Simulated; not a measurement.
## Match the barriers

Saddle point of C₂H₁₁AlOSi, closed shell (C₂H₇AlO ([CH3][Al]([CH3])[OH]) + SiH₄ → CH₇AlOSi ([CH3][Al]([OH])[SiH3]) + CH₄; bonds formed: Al1–Si6, C2–H5; bonds broken: Al1–C2, H5–Si6), PBE0-D4/def2-TZVP structure:

Al1  (-0.246, 0.592, -0.287)
C2  (1.697, 0.769, 0.473)
C3  (-0.287, -0.190, -2.067)
O4  (-1.079, 1.974, 0.266)
H5  (0.610, -0.193, 0.919)
Si6  (-0.780, -1.409, 1.377)
H7  (1.998, 0.837, 1.520)
H8  (1.722, 1.803, 0.095)
H9  (2.415, 0.164, -0.081)
H10  (0.122, 0.508, -2.804)
H11  (-1.306, -0.434, -2.379)
H12  (0.303, -1.109, -2.113)
H13  (-2.020, 2.103, 0.172)
H14  (-0.659, -1.266, 2.856)
H15  (-2.242, -1.405, 1.060)
H16  (-0.247, -2.746, 0.993)
(Å)

Computed with an electronic-structure code (basis: def2-TZVPP, with def2-QZVPP for the basis limit); correlated methods freeze the cores. Extrapolation: Hartree–Fock as exp(−7.88 √X), correlation as X^−2.97. Four methods, as single points on the PBE0-D4 structures, gave these electronic barriers from the start structure: 1.142, 1.470, 1.824, 2.456 eV.

Problem. The methods were, in alphabetical order, CCSD(T), HF, r2SCAN-D4, SPW92. Which gave which? (Judge from chemistry; the calculation decides.)

Solution. The calculation gives: SPW92 1.142; r2SCAN-D4 1.470; CCSD(T) 1.824; HF 2.456 eV. For comparison, CCSD(T) at an estimated basis limit (MP2 extrapolated from triple and quadruple zeta, plus CCSD(T) − MP2 in triple zeta) gives 1.798 eV.

The T1 diagnostic stays at or below 0.012.

Labels in which every atom is bracketed show which atoms are joined, not bond orders.

For scale, one of the runs: CCSD(T)/def2-TZVPP, 331 basis functions, launched by `dft run in.yaml --threads 8 --pin off --events-out ev --progress --plain --max-ram 19148MiB`. Hardware: 8 CPU threads of an Arm Neoverse V2, shared host. Wall time 3.7 min; peak host memory 14 GiB.
